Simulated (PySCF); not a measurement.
B(F)2(OH)(HOMe) (CH₅BF₂O₂), SMILES CO.OB(F)F (of its parts, which are bonded in the computed structure), neutral, multiplicity 1. Atoms are numbered in the order given.

```xyz
11

B      0.1528     0.3073     0.6341
F     -0.1362     1.4923     0.0278
F      1.4441     0.1476     1.0525
O     -0.8845    -0.2996     1.3165
H     -0.5462    -1.0210     1.8732
C     -0.8419    -0.7051    -1.7723
O      0.3122    -0.7663    -0.9212
H     -1.0122     0.3219    -2.1547
H     -1.6971    -0.9930    -1.1342
H     -0.7429    -1.4236    -2.6110
H      1.0940    -0.4218    -1.3958
```
Charge 0, spin multiplicity 1.

Geometry: PBE-D3(BJ)/def2-SVP. The structure was generated by enumeration; whether it is a known compound was not checked. The values are those of a single conformer.

Two levels are set side by side: PBE/pcSseg-1 (PySCF) and PBE0/pcSseg-1 (PySCF). GIAO shifts against BF3 (¹¹B), CFCl3 (¹⁹F), H2O (¹⁷O), TMS (¹H), TMS (¹³C) at the same level; non-relativistic, no solvent, atoms listed together averaged. Differences are taken from unrounded values.

```json
[
 {"quantity": "δ(¹¹B) of B1 (ppm)", "PBE": "-3.2"},
 {"quantity": "δ(¹⁷O) of O4 (ppm)", "PBE": "74.3"},
 {"quantity": "δ(¹H) of H5 (ppm)", "PBE": "2.17"},
 {"quantity": "δ(¹³C) of C6 (ppm)", "PBE": "58.1"},
 {"quantity": "δ(¹⁷O) of O7 (ppm)", "PBE": "70.1"},
 {"quantity": "δ(¹H) of H11 (ppm)", "PBE": "1.70"}
]
```

Q: These are the PBE values. What does PBE0 give? (An estimate is asked for; the answer gives what the named calculation found.)

A: 
| quantity | PBE0 | PBE minus PBE0 |
|---|---|---|
| δ(¹¹B) of B1 (ppm) | -3.9 | 0.7 |
| δ(¹⁷O) of O4 (ppm) | 68.4 | 5.9 |
| δ(¹H) of H5 (ppm) | 2.44 | -0.27 |
| δ(¹³C) of C6 (ppm) | 56.5 | 1.6 |
| δ(¹⁷O) of O7 (ppm) | 57.5 | 12.5 |
| δ(¹H) of H11 (ppm) | 1.93 | -0.23 |

Rough cost on one machine, each run with all the roots and properties that it gave: PBE0 against PBE within a factor of 2.
